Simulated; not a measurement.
Trend from Ac4+ to Lr4+: ionisation energy by Delta-SCF between NIST ground configurations, and size. All-electron calculation, Dirac Kohn-Sham, BLYP, spin-unpolarised, spherical densities, point nucleus; open shells fill j = l - 1/2 first. Program: a radial shooting solver on a logarithmic mesh with Libxc functionals.

\begin{tabular}{lrrrrrr}
species & configuration & configuration of the ion & IE (eV) & NIST (eV) & kind & r at 0.001 e/bohr^3 (bohr) \\ \hline
Ac4+ & [Hg] 6p5 & [Hg] 6p4 & 55.777 & 55 & theory & 3.54 \\
Th4+ & [Rn] & [Hg] 6p5 & 58.386 & 58 & theory & 3.52 \\
Pa4+ & [Rn] 5f1 & [Rn] & 45.374 & 44.3 & theory & 3.49 \\
U4+ & [Rn] 5f2 & [Rn] 5f1 & 47.339 & 46 & theory & 3.45 \\
Np4+ & [Rn] 5f3 & [Rn] 5f2 & 49.203 & 48 & theory & 3.42 \\
Pu4+ & [Rn] 5f4 & [Rn] 5f3 & 50.980 & 49 & theory & 3.38 \\
Am4+ & [Rn] 5f5 & [Rn] 5f4 & 52.682 & 50 & theory & 3.35 \\
Cm4+ & [Rn] 5f6 & [Rn] 5f5 & 54.316 & 51 & theory & 3.31 \\
Bk4+ & [Rn] 5f7 & [Rn] 5f6 & 54.217 & 56 & theory & 3.28 \\
Cf4+ & [Rn] 5f8 & [Rn] 5f7 & 55.687 & 52 & theory & 3.25 \\
Es4+ & [Rn] 5f9 & [Rn] 5f8 & 57.103 & 54 & theory & 3.22 \\
Fm4+ & [Rn] 5f10 & [Rn] 5f9 & 58.470 & 55 & theory & 3.19 \\
Md4+ & [Rn] 5f11 & [Rn] 5f10 & 59.790 & 54 & theory & 3.16 \\
No4+ & [Rn] 5f12 & [Rn] 5f11 & 61.066 & 60 & theory & 3.13 \\
Lr4+ & [Rn] 5f13 & [Rn] 5f12 & 62.300 & 56 & theory & 3.11 \\
\end{tabular}

Reference values: NIST Atomic Spectra Database (exp. = measured, semi-emp. = semi-empirical, theory = theoretical value adopted there). Spin polarisation and multiplet splitting are left out, so open shells lie too high by an amount that depends on their filling.

Beside tabulated values, note that spin-unpolarised runs miss the spin-polarisation part of the exchange energy of open shells.

Timing: 30 timed runs behind this needed 0.18 to 0.21 s of wall time each (median 0.2 s), on one thread (processor not recorded).
